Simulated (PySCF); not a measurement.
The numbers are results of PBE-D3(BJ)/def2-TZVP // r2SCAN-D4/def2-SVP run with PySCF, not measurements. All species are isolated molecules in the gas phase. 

Reference species: [Ag(CO)(H)] (neutral, multiplicity 1).

The mean distance from the central atom to its bonded neighbours is 1.833 Å, the HOMO is -5.89 eV and the dipole moment is 3.40 D. The coordination number comes out as 2.

After one change: the mean distance from the central atom to its bonded neighbours increases by 0.181 Å; the HOMO falls by 0.63 eV; the dipole moment increases by 8.11 D; the coordination number stays essentially unchanged.

Problem. Name the change that produced these shifts. The new species is one of these.
(A) [Ag(C2H4)(CN)]
(B) [Ag(NH3)(Cl)]
(C) [Ag(CNH)(CN)]
(D) [Ag(C2H4)(H)]

Solution. C, [Ag(CNH)(CN)]
